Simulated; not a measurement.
Values are calculated unless marked as measured or tabulated.
Species: Md59+. Configuration: [Kr] 4d6. Code: a radial shooting solver on a logarithmic mesh with Libxc functionals. Model: non-relativistic Kohn-Sham, PBE, spin-polarised, spherical densities, point nucleus; open shells are filled with parallel spins first (spin-orbit coupling, left out, can overturn this in heavy ions); relativity is left out, which matters for an element this heavy.

Normalised radial functions P(r) = r R(r), r in bohr:

```
   r/bohr * 4s up, o 4d down, + 5s up (the largest magnitude, 2.25, reaches the edge; | marks zero, & curves that meet)
  0.00156                             o +*
 0.001773                             o +*
 0.002015                             o  +*
  0.00229                             o  +*
 0.002603                             o  + *
 0.002958                             o  + *
 0.003362                             o   + *
 0.003791                             o   + *
 0.004309                             o   + *
 0.004897                             o   +  *
 0.005566                             o    + *
 0.006326                             o    + *
  0.00719                             o    + *
 0.008171                             o    + *
 0.009287                             o    + *
  0.01056                             o   +  *
    0.012                             |o  + *
  0.01363                             |o + *
  0.01537                             |o+*
  0.01747                             |&o
  0.01986                            &| o
  0.02257                          *+ |  o
  0.02565                       * +   |   o
  0.02916                     *  +    |    o
  0.03314                   *  +      |     o
  0.03766                 *   +       |       o
   0.0428                 *   +       |         o
  0.04865                  *   +      |           o
  0.05485                    *   +    |            o
  0.06234                        * +  |              o
  0.07085                             *+               o
  0.08053                             |    +*          o
  0.09153                             |       +  *    o
    0.104                             |         +   o *
   0.1182                             |         o+     *
   0.1344                             |   o   +      *
   0.1527                          o  |   +     *
   0.1736                  o       +  |*
   0.1973           o        &        |
   0.2224      o     *   +            |
   0.2528   o *         +             |
   0.2873  *o               +         |
   0.3266   *  o                    + |
   0.3712        * o                  |      +
   0.4218              * o            |               +
   0.4794                    *o       |                    +
   0.5449                        &    |                    +
   0.6193                           & |                +
   0.7039                            &|           +
   0.7936                             &      +
    0.902                             &  +
    1.025                             &+
    1.165                             &
    1.324                             &
    1.505                             &
```

4s up: eigenvalue -4215.1 eV, 3 radial nodes at r = 0.0190, 0.0704, 0.176 bohr, <r> = 0.295 bohr, 90 % of the charge inside 0.415 bohr. 4d down: eigenvalue -3806.7 eV, 1 radial node at r = 0.145 bohr, <r> = 0.277 bohr, 90 % of the charge inside 0.402 bohr. 5s up (empty): eigenvalue -2475.7 eV, 4 radial nodes at r = 0.0189, 0.0690, 0.165, 0.337 bohr, <r> = 0.494 bohr, 90 % of the charge inside 0.682 bohr.

The run behind this took 0.16 s of wall time on one thread (processor not recorded).
